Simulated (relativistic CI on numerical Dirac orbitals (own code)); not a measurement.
Calculated at this level of theory: Dirac equation for one electron, model QED (radiative potential, 1s self-energy scaled to tabulated hydrogen-like ionisation energies) (own radial code, finite nucleus).

Configuration list: 1s, 2s, 2p, 3s, 3p, 3d, 4s, 4p, 4d, 4f, 5s, 5p, 5d, 5f, 5g, 6s, 6p, 6d. Levels of other configurations are missing.

Outline of the computed level scheme of Cf XCVIII. Lowest level of each configuration: 1s 2S_1/2 at 0 eV; 2p 2P°_1/2 at 113129 eV; 2s 2S_1/2 at 113242 eV; 3p 2P°_1/2 at 136087 eV; 3s 2S_1/2 at 136120 eV; 3d 2D_3/2 at 137941 eV; 4p 2P°_1/2 at 143837 eV; 4s 2S_1/2 at 143851 eV; 4d 2D_3/2 at 144608 eV.

Some strong electric-dipole decays among the lowest 14 levels: 2p 2P°_1/2 → 1s 2S_1/2 (6.1e+16 s⁻¹); 2p 2P°_3/2 → 1s 2S_1/2 (4.9e+16 s⁻¹); 3p 2P°_3/2 → 1s 2S_1/2 (1.4e+16 s⁻¹); 3p 2P°_1/2 → 1s 2S_1/2 (1.3e+16 s⁻¹); 3d 2D_3/2 → 2p 2P°_1/2 (6.1e+15 s⁻¹); 4p 2P°_3/2 → 1s 2S_1/2 (5.9e+15 s⁻¹); 3d 2D_5/2 → 2p 2P°_3/2 (5.8e+15 s⁻¹); 4p 2P°_1/2 → 1s 2S_1/2 (4.8e+15 s⁻¹).

Timing: a run of the calculation behind this took 1.4 s of wall time on one thread (processor not recorded).
